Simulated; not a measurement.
Species: U IV. Configuration: [Rn] 5f3 (the NIST ground configuration). All-electron calculation, Dirac Kohn-Sham, BLYP, spin-unpolarised, spherical densities, finite nucleus; open shells fill j = l - 1/2 first; Fermi nuclear charge, rms radius 5.8571 fm. Program: a radial shooting solver on a logarithmic mesh with Libxc functionals.

Normalised radial functions P(r) = r R(r) (large component), r in bohr:

r,5d3/2
0.001318,0.0001
0.001535,0.0002
0.001772,0.0002
0.002063,0.0003
0.002383,0.0005
0.002774,0.0007
0.003204,0.0009
0.0037,0.0013
0.004307,0.0019
0.004974,0.0026
0.005791,0.0037
0.006688,0.0052
0.007723,0.0073
0.008991,0.0105
0.01038,0.0147
0.01209,0.0209
0.01396,0.0292
0.01612,0.0404
0.01877,0.0565
0.02168,0.0769
0.02524,0.1052
0.02914,0.1396
0.03393,0.1848
0.03918,0.2360
0.04525,0.2941
0.05268,0.3594
0.06084,0.4186
0.07083,0.4678
0.0818,0.4890
0.09447,0.4709
0.11,0.3945
0.127,0.2596
0.1479,0.0545
0.1708,-0.1796
0.1988,-0.4281
0.2296,-0.6131
0.2651,-0.6959
0.3087,-0.6287
0.3565,-0.4069
0.415,-0.0355
0.4793,0.3827
0.5535,0.7829
0.6444,1.0992
0.7442,1.2426
0.8663,1.2168
1,1.0575
1.155,0.8250
1.345,0.5662
1.553,0.3548
1.808,0.1914
2.089,0.0938
2.431,0.0380
2.808,0.0138
3.243,0.0042
3.775,0.0010
4.36,0.0002
5.076,0.0000
5.862,0.0000

5d3/2: eigenvalue -125.34 eV, 2 radial nodes at r = 0.153, 0.420 bohr, <r> = 0.869 bohr, 90 % of the charge inside 1.26 bohr.

The calculation behind this needed 0.25 s on one thread of Arm Neoverse N1. The host was shared, so the time is rough.
